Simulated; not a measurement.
Two structures of CH6O2SSi, closed shell, reached by relaxing down either side of one saddle point (PBE0-D4/def2-TZVP). Energies are electronic, without zero-point energy. Computed with an electronic-structure code (basis: def2-TZVPP and def2-QZVPP); correlated methods freeze the cores. Extrapolation: Hartree–Fock as exp(−7.88 √X), correlation as X^−2.97. First:

Si1  (-0.277, 0.009, 0.348)
C2  (1.239, -0.350, -0.646)
S3  (-1.883, 0.746, -0.873)
H4  (-1.108, 1.604, -1.556)
O5  (0.182, 1.074, 1.498)
O6  (-0.909, -1.302, 1.108)
H7  (1.616, 0.557, -1.126)
H8  (1.034, -1.088, -1.423)
H9  (2.024, -0.739, 0.007)
H10  (-0.502, 1.410, 2.081)
H11  (-1.416, -1.922, 0.583)
(Å)

Second:

Si1  (-1.373, 0.398, 0.731)
C2  (1.380, -0.134, -1.201)
S3  (-2.684, 0.970, -0.565)
H4  (0.415, 0.149, -1.626)
O5  (-0.322, 1.324, 1.533)
O6  (-1.115, -1.109, 1.285)
H7  (1.835, 0.734, -0.726)
H8  (2.026, -0.491, -2.003)
H9  (1.249, -0.932, -0.469)
H10  (0.271, 0.873, 2.140)
H11  (-1.683, -1.783, 0.900)
(Å)

Question: Which bonds change from the first to the second?

Answer: CH₆O₂SSi ([CH3][Si]([OH])([OH])[SH]) → SiH₂SO₂ ([OH][Si]([OH])[S]) + CH₄; bonds formed: C2–H4; bonds broken: Si1–C2, S3–H4.

Question: Give the saddle point's structure and its height above each. (To be estimated.)

Answer: By the calculation: 52.76 kcal/mol above the first and 32.27 kcal/mol above the second (CCSD(T) at an estimated basis limit (MP2 extrapolated from triple and quadruple zeta, plus CCSD(T) − MP2 in triple zeta)).
Si1  (-0.654, 0.242, 0.351)
C2  (1.021, -0.078, -0.841)
S3  (-1.926, 0.807, -1.096)
H4  (-0.228, 0.281, -1.289)
O5  (-0.028, 1.275, 1.439)
O6  (-0.866, -1.175, 1.143)
H7  (1.655, 0.790, -0.674)
H8  (1.119, -0.393, -1.886)
H9  (1.349, -0.937, -0.249)
H10  (0.123, 0.915, 2.316)
H11  (-1.564, -1.728, 0.786)
(Å)

T1 diagnostic: at most 0.013.

Labels in which every atom is bracketed show which atoms are joined, not bond orders.

For scale, one of the runs: CCSD(T)/def2-TZVPP, 261 basis functions, launched by `dft run in.yaml --threads 8 --pin off --events-out ev --progress --plain --max-ram 19148MiB`. Hardware: 8 CPU threads of an Intel Xeon Platinum 8488C, shared host. Wall time 78 s; peak host memory 6.2 GiB.
